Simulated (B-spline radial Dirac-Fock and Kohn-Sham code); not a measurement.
## Th²⁺: N4-O23O23 lines in intermediate coupling

System: thorium as Th²⁺, configuration [Rn] 5f1 6d1, inside a Watson sphere of charge -2 and radius 3 Å (a model of the Madelung potential; inside it an electron's potential energy is raised by 9.6 eV).

Input of the calculation (task.json; shells as n, l, electrons):

```json
{"items": [{
  "Z": 90,
  "q": 2,
  "cfg": [[1, 0, 2], [2, 0, 2], [2, 1, 6], [3, 0, 2], [3, 1, 6], [3, 2, 10], [4, 0, 2], [4, 1, 6], [4, 2, 10], [4, 3, 14], [5, 0, 2], [5, 1, 6], [5, 2, 10], [5, 3, 1], [6, 0, 2], [6, 1, 6], [6, 2, 1]],
  "A": 232,
  "rrms": 5.7848,
  "watson": [-2, 3.0],
  "do": ["binding", "quiet", "double"]
}]}
```

Command: `python xray_run.py task.json out`

Calculated with a B-spline atomic structure program, using Dirac-Fock (average of configuration) total-energy differences with a finite nucleus, the Breit interaction including its frequency dependence, and self-energy and vacuum-polarisation corrections. The two-hole levels come from diagonalising the Coulomb interaction among the jj configurations; intensities are independent-particle Coulomb rates. Kinetic energies are from the vacuum level. Correlation and solid-state effects are left out. Open outer shells are spectators and are not coupled to the holes.

| kinetic energy (eV) | J | leading jj holes (weight) | leading LS term (weight) |
| --- | --- | --- | --- |
| 216.7 | 0 | O2O2 (1.00) | ³P0 (0.62) |
| 264.6 | 2 | O2O3 (1.00) | ¹D2 (0.70) |
| 267.3 | 1 | O2O3 (1.00) | ³P1 (1.00) |
| 307.8 | 0 | O3O3 (1.00) | ¹S0 (0.62) |
| 312.9 | 2 | O3O3 (1.00) | ³P2 (0.70) |

The intensity is shared as follows: 264.6 eV 66.3 %, 312.9 eV 20.4 %, 216.7 eV 11.8 %, 267.3 eV 0.9 %, 307.8 eV 0.5 %.

The strongest line, by its leading LS label ¹D2, lies at 264.6 eV. The mean weight of the leading component is 1.00 in jj and 0.73 in LS coupling, so jj labels describe these levels better.
